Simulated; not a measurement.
The multiplicity was assumed; other spin states weren't computed. def2 core potentials replace the inner electrons of Hf.

Z-matrix (Å, degrees):
```
O
Hf 1 2.0824
Hf 1 2.0845 2 116.91
O 3 2.0822 1 90.33 2 73.34
Hf 4 2.0814 3 117.16 1 73.56
Hf 4 2.0823 5 117.23 3 147.17
O 5 2.0834 4 90.20 3 -73.68
Hf 7 2.0808 5 117.25 4 -73.38
Hf 7 2.0809 8 117.07 6 -103.92
O 8 2.0842 7 90.54 9 -73.59
O 6 2.2253 4 142.36 5 5.00
C 11 1.2646 6 131.99 4 -58.41
O 12 1.2637 11 127.87 6 17.12
C 12 1.5533 13 116.59 8 159.79
F 14 1.3386 12 111.61 13 22.17
F 14 1.3412 15 109.07 12 -123.07
F 14 1.3522 15 108.79 16 -118.54
O 2 2.2255 1 82.67 3 143.69
C 18 1.2646 2 132.05 1 23.23
O 19 1.2636 18 127.88 2 16.37
C 19 1.5532 20 116.44 9 160.29
F 21 1.3386 19 111.58 20 23.74
F 21 1.3408 22 109.09 19 -123.16
F 21 1.3528 22 108.78 23 -118.52
O 6 2.2257 4 142.37 5 -152.13
C 25 1.2646 6 132.50 4 55.73
O 26 1.2635 25 127.81 6 -11.61
C 26 1.5542 27 116.66 2 -170.66
F 28 1.3385 26 111.26 27 20.23
F 28 1.3415 29 109.02 26 -121.98
F 28 1.3514 29 108.81 30 -118.50
O 9 2.2257 7 82.96 8 -143.66
C 32 1.2645 9 132.75 7 -27.99
O 33 1.2635 32 127.91 9 -6.00
C 33 1.5541 34 116.53 5 -176.69
F 35 1.3384 33 111.37 34 21.38
F 35 1.3412 36 109.04 33 -122.38
F 35 1.3523 36 108.76 37 -118.44
O 3 2.2259 4 83.00 5 -143.56
C 39 1.2643 3 132.74 4 -28.12
O 40 1.2638 39 127.90 3 -5.54
C 40 1.5541 41 116.39 6 -177.40
F 42 1.3388 40 111.28 41 24.33
F 42 1.3406 43 109.05 40 -122.53
F 42 1.3524 43 108.76 44 -118.46
O 5 2.2264 4 82.94 3 143.48
C 46 1.2643 5 132.32 4 24.96
O 47 1.2637 46 127.97 5 12.09
C 47 1.5534 48 116.15 6 164.96
F 49 1.3391 47 111.41 48 27.75
F 49 1.3401 50 109.06 47 -123.14
F 49 1.3532 50 108.75 51 -118.46
O 3 2.2266 4 83.09 5 -69.07
C 53 1.2641 3 132.70 4 27.96
O 54 1.2639 53 127.92 3 5.38
C 54 1.5540 55 116.18 5 178.13
F 56 1.3390 54 111.21 55 -27.54
F 56 1.3397 57 109.08 54 122.74
F 56 1.3532 57 108.73 58 118.44
O 8 2.2270 7 83.02 9 69.18
C 60 1.2642 8 132.72 7 -28.31
O 61 1.2638 60 127.93 8 -5.16
C 61 1.5540 62 116.23 9 -177.93
F 63 1.3387 61 111.25 62 27.18
F 63 1.3401 64 109.08 61 -122.71
F 63 1.3533 64 108.74 65 -118.42
O 2 2.2275 1 83.00 3 69.40
C 67 1.2641 2 132.55 1 -27.09
O 68 1.2641 67 127.84 2 -7.75
C 68 1.5541 69 115.97 3 -175.45
F 70 1.3392 68 111.09 69 153.45
F 70 1.3397 71 109.08 68 122.63
F 70 1.3527 71 108.76 72 118.47
O 8 2.2278 7 82.84 9 143.49
C 74 1.2641 8 132.17 7 24.56
O 75 1.2640 74 127.98 8 13.13
C 75 1.5533 76 115.89 5 163.68
F 77 1.3393 75 111.41 76 153.64
F 77 1.3397 78 109.08 75 123.28
F 77 1.3535 78 108.75 79 118.45
O 2 2.2285 1 142.45 3 -151.96
C 81 1.2640 2 131.79 1 58.99
O 82 1.2641 81 127.88 2 -18.58
C 82 1.5529 81 116.03 2 157.11
F 84 1.3388 82 111.55 81 30.17
F 84 1.3393 85 109.16 82 -123.68
F 84 1.3545 85 108.77 86 -118.51
O 9 2.2287 7 142.33 8 151.97
C 88 1.2645 9 132.06 7 -58.13
O 89 1.2638 88 127.87 9 16.75
C 89 1.5531 90 116.32 3 159.94
F 91 1.3386 89 111.56 90 26.43
F 91 1.3401 92 109.12 89 -123.35
F 91 1.3535 92 108.80 93 -118.52
O 2 2.2781 1 70.24 3 -4.71
H 95 0.9744 2 115.38 1 131.41
O 9 2.2783 7 70.14 8 4.96
H 97 0.9744 9 116.75 7 -132.26
O 5 2.2789 4 70.12 3 -4.95
H 99 0.9744 5 117.14 4 131.40
O 8 2.2803 7 70.04 9 -142.20
H 101 0.9743 8 115.54 7 -131.56
```
Charge 0, multiplicity 1.

### Question
What HOMO–LUMO gap, LUMO, vertical electron affinity (Delta-SCF), dipole moment and HOMO does PBE-D3(BJ)/def2-SVP give?

### Answer

```
Property                                    Value
--------------------------------------  ---------
HOMO–LUMO gap                             3.95 eV
LUMO                                     -3.90 eV
vertical electron affinity (Delta-SCF)    2.56 eV
dipole moment                           0.179 e·Å
HOMO                                     -7.85 eV
```
